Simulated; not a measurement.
Input (CCSDT/cc-pVDZ):

Input:
```yaml
crystal:
  periodic: [false, false, false]
  atoms:
    - {symbol: B, position_ang: [-0.78702165, -0.07364242, -0.22743034]}
    - {symbol: N, position_ang: [0.62685766, -0.01379380, 0.05455992]}
    - {symbol: H, position_ang: [-1.46393857, -0.58590109, 0.67348775]}
    - {symbol: H, position_ang: [-1.34791632, 1.02958718, -0.25110516]}
    - {symbol: H, position_ang: [1.02167315, 0.43014852, 0.87977821]}
    - {symbol: H, position_ang: [1.33728634, -0.40906593, -0.54692852]}
basis:
  gaussian:
    orbitals: cc-pVDZ
magnetization: {spin_polarized: true, initial_magnetization: 2}
correlation: {method: ccsdt, electrons: outside_noble_gas}
```

Output:

```
WARN dft: RAYON_NUM_THREADS=1 ignored (pool sized by the plan → 1); use --threads N
Functional definition: HF
integrals: 0.03 GiB planned
918 factors; integrals over basis functions are off by at most 1.7e-7 eV
mean field: 0.11 GiB planned
mean field evaluation 1: about -2211.7652 eV, gradient 1.6e1 eV
mean field evaluation 2: about -2211.7657 eV, gradient 1.6e1 eV
mean field evaluation 4: about -2213.3796 eV, gradient 2.3e0 eV
mean field evaluation 8: about -2213.5341 eV, gradient 2.5e-1 eV
mean field evaluation 16: about -2211.7646 eV, gradient 1.6e1 eV
mean field evaluation 32: about -2213.5385 eV, gradient 6.2e-5 eV
mean field evaluation 64: about -2209.4585 eV, gradient 1.8e-1 eV
mean field evaluation 96: about -2209.4249 eV, gradient 2.6e-3 eV
mean field -2213.53853907 eV, -81.3460409204 hartree, gradient 2.1e-6 eV, S^2 2.017745; 1 other end points of the search recorded, 0 dependent functions left out
2 core orbitals not correlated
reference -2213.53853907 eV, -81.3460409204 hartree; 7, 5 occupied and 39, 41 virtual orbitals, 918 factors
second order -6.66104773 eV of doubles, -0.00000000 eV of singles
coupled cluster: 0.35 GiB planned
cycle   1  -7.28078039 eV  change   -6.2e-1 eV  update   9.0e-2
cycle   2  -7.72964284 eV  change   -4.5e-1 eV  update   3.9e-2
cycle   3  -7.91631767 eV  change   -1.9e-1 eV  update   3.4e-2
cycle   4  -7.90730888 eV  change    9.0e-3 eV  update   2.2e-2
cycle   5  -7.92782826 eV  change   -2.1e-2 eV  update   1.0e-2
cycle   6  -7.93279339 eV  change   -5.0e-3 eV  update   3.9e-3
cycle   7  -7.93044076 eV  change    2.4e-3 eV  update   1.2e-3
cycle   8  -7.93134182 eV  change   -9.0e-4 eV  update   6.4e-4
cycle   9  -7.93139560 eV  change   -5.4e-5 eV  update   2.3e-4
cycle  10  -7.93112937 eV  change    2.7e-4 eV  update   1.1e-4
cycle  11  -7.93124801 eV  change   -1.2e-4 eV  update   5.3e-5
cycle  12  -7.93124892 eV  change   -9.1e-7 eV  update   2.0e-5
cycle  13  -7.93126088 eV  change   -1.2e-5 eV  update   1.0e-5
cycle  14  -7.93126536 eV  change   -4.5e-6 eV  update   4.6e-6
cycle  15  -7.93126729 eV  change   -1.9e-6 eV  update   2.4e-6
cycle  16  -7.93126872 eV  change   -1.4e-6 eV  update   8.8e-7
cycle  17  -7.93126947 eV  change   -7.5e-7 eV  update   3.1e-7
Total energy: -2221.46980854 eV, -81.6375096974 hartree
```
